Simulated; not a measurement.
The boron ion B3+, configuration 1s1 2p1 (not the ground configuration).

Calculated with a radial shooting solver on a logarithmic mesh with Libxc functionals: scalar-relativistic Kohn-Sham, PBE, spin-polarised, spherical densities, point nucleus; open shells are filled with parallel spins first.

Energy parts (eV):
total: -396.294
kinetic: 396.218
electron-nucleus: -819.304
Hartree: 80.444
exchange-correlation: -53.651

Orbitals (lengths in bohr, moments of r in powers of bohr):
| orbital | occ. | eigenvalue (eV) | <r> | <r^2> |
|---|---|---|---|---|
| 1s up | 1 | -282.1252 | 0.3042 | 0.1243 |
| 2p up | 1 | -48.5309 | 1.201 | 1.750 |

The highest occupied level is 2p up at -48.531 eV. The density falls to 0.001 e/bohr^3 at r = 2.45 bohr. Summed over all electrons, <r^2> = 1.874 bohr^2, which gives a Langevin (diamagnetic) susceptibility term of -1.48 x 10^-6 cm^3/mol.

Cost: the run behind this needed 0.07 s (wall time) on one thread (processor not recorded).
